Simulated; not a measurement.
(1) Predict a relaxed structure of Ru(1,2-C5H3Me2)2 (C14H18Ru), charge 0, singlet, at r2SCAN-D4/def2-SVP.

## Answers

(1) 
Cartesian coordinates in Å:
```
C 1.779 -1.913 -2.016
C 0.904 -1.811 -0.808
C -0.532 -1.969 -0.774
C -1.419 -2.265 -1.941
C -0.949 -1.863 0.600
C 0.211 -1.641 1.414
C 1.352 -1.610 0.546
C 1.426 2.265 1.932
C 0.532 1.968 0.770
C -0.904 1.811 0.812
C -1.772 1.915 2.025
C -1.360 1.610 -0.539
C -0.223 1.640 -1.414
C 0.941 1.862 -0.607
Ru -0.003 0.000 0.000
H 2.042 -2.965 -2.233
H 2.717 -1.357 -1.870
H 1.283 -1.505 -2.910
H -1.458 -3.350 -2.150
H -1.065 -1.764 -2.855
H -2.447 -1.924 -1.748
H -1.977 -1.947 0.956
H 0.224 -1.526 2.498
H 2.390 -1.467 0.853
H 1.467 3.349 2.140
H 2.453 1.922 1.733
H 1.076 1.765 2.848
H -2.034 2.967 2.242
H -1.271 1.508 2.916
H -2.711 1.358 1.884
H -2.399 1.468 -0.840
H -0.242 1.523 -2.498
H 1.968 1.945 -0.968
```
Point group C2h (tolerance 0.1 Å). The metal has 10 neighbours: C 2.18 Å, C 2.18 Å, C 2.17 Å, C 2.18 Å, C 2.17 Å, C 2.18 Å, C 2.18 Å, C 2.17 Å, C 2.18 Å, C 2.17 Å. This is one stationary point.

In the def2 sets Ru takes a core potential; there is no spin–orbit coupling.

Time and hardware: the r2SCAN-D4/def2-SVP relaxation behind this (33 atoms in its input) took 33 s (wall time) on one NVIDIA H100 GPU, with 2 threads of AMD EPYC 7R13. The host and GPU were shared with other jobs. The program was a development build.
